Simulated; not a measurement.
Calculated with an electronic-structure code (gas phase, PBE0-D4/def2-TZVP geometries, no zero-point term in ΔE). CCSD(T)/CBS adds triple-zeta CCSD(T) − MP2 to the extrapolated MP2 energy (def2 sets, frozen cores). This one scheme is used for every species. DFT in def2-TZVPP. B3LYP here is the variant with VWN-RPA as its local correlation; programs differ in this. One conformer a species, not always the lowest.

`NBPS` + `CNC` → `CN(C)BN` + `PS`  (cleavage of the B–P bond)

```tsv
level	ΔE (kJ/mol)
r2SCAN0-D4	-95.1
BHLYP-D4	-99.1
B2PLYP	-96.1
revPBE	-81.1
B3LYP	-95.7
BHLYP	-100.0
CCSD/def2-SVP	-99.0
SCS-MP2/def2-TZVPP	-95.9
```

**Question.** What does CCSD(T)/CBS give? (An estimate is asked.)

**Answer.** Computed: -93.4 kJ/mol. The listed levels differ from it by -1.7, -5.7, -2.7, 12.3, -2.3, -6.6, -5.6, -2.5 kJ/mol.

**Question.** What do rigid-rotor, harmonic-oscillator terms from PBE0-D4/def2-TZVP frequencies (298.15 K, 1 bar) make of the CCSD(T)/CBS value? (Estimate.)

**Answer.** The program gave: ΔZPE = -6.5 kJ/mol, ΔH = -99.8 kJ/mol, ΔS = -13 J/(mol·K), ΔG = -95.9 kJ/mol. Modes under 50 cm⁻¹ make the entropy rough.

Largest T1 diagnostic among the species: 0.014.

Leaving LDA and LC-ωPBE aside and taking each functional with its dispersion term where it has one, the values, not all of them listed here, spread over 16.3 kJ/mol, from CAM-B3LYP-D4 to revPBE-D4. LDA lies −15.7 kJ/mol from PBE without D4. From BLYP to BHLYP (50 % exact exchange), in def2-TZVPP and without D4, ΔE moves by −7.5 kJ/mol. At CCSD(T), def2-SVP lies −4.7 kJ/mol from the extrapolated value and def2-TZVPP −0.7 kJ/mol.

CCSD(T)/CBS has its own doubt, a few kJ/mol and more with outer-core shells, so smaller differences from it don't rank the levels.

Wall times of runs on species here (5 to 14 atoms): revPBE-D4/def2-TZVPP single point (4 runs), 0.8 to 2.6 s each; CCSD(T)/def2-SVP single point (4 runs), 0.35 to 7 s each; PBE-D4/def2-TZVPP single point (4 runs), 0.95 to 3.1 s each; B3LYP-D4/def2-TZVPP single point (4 runs), 1.5 to 6 s each; PBE0-D4/def2-TZVP relaxation (4 runs), 6 to 40 s each; PBE0-D4/def2-TZVP vibrational analysis (4 runs), 20 s to 3 min each. They ran on 2 to 4 threads of Arm Neoverse V1 (where recorded). Some hosts were shared, and the program was a development build.
